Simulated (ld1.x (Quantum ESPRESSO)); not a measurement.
**Pseudopotential generation for Pt: PAW, PBE, scalar-relativistic.**

ld1.x (Quantum ESPRESSO) 7.5 input, shortened:

```
&input
   title='Pt', zed=78., rel=1, dft='PBE', iswitch=3,
   config='[Xe] 4f14 5d7 6s0 6p0'
 /
 &inputp
   pseudotype=3, lpaw=.true., tm=.true., lloc=-1, rcloc=1.60,
   nlcc=.true., new_core_ps=.true.,
   which_augfun='PSQ', rmatch_augfun_nc=.true.
 /
6
6S  1  0   0.00   0.00  1.25  1.60  0.0
6S  1  0   0.00  -1.85  1.25  1.60  0.0
5P  2  1   6.00   0.00  1.40  1.55  0.0
6P  3  1   0.00   0.00  1.40  1.55  0.0
5D  3  2   7.00   0.00  1.80  2.35  0.0
5D  3  2   0.00  -2.20  1.80  2.35  0.0
 &test
   configts(1)='5p6 5d7 6s0 6p0'
 /
```

All-electron outer shells of the reference configuration (PBE, scalar-relativistic, ld1.x):

```
shell  level (eV)  outermost node (bohr)  outermost maximum (bohr)
   4f     -105.61                      –                      0.38
   5p      -90.85                   0.53                      0.98
   5d      -38.77                   0.57                      1.23
   6s      -32.36                   1.12                      2.10
   6p      -23.14                   1.31                      2.57
```

Does the generator finish with these settings?

No. ld1.x (Quantum ESPRESSO) 7.5 stopped with "new_paw_hamiltonian: negative rho": the spherical valence density built from the smooth waves and the augmentation charge turned negative at some radius.

Run time: the calculation behind this lasted 0.17 s of wall time on one thread (processor not recorded).
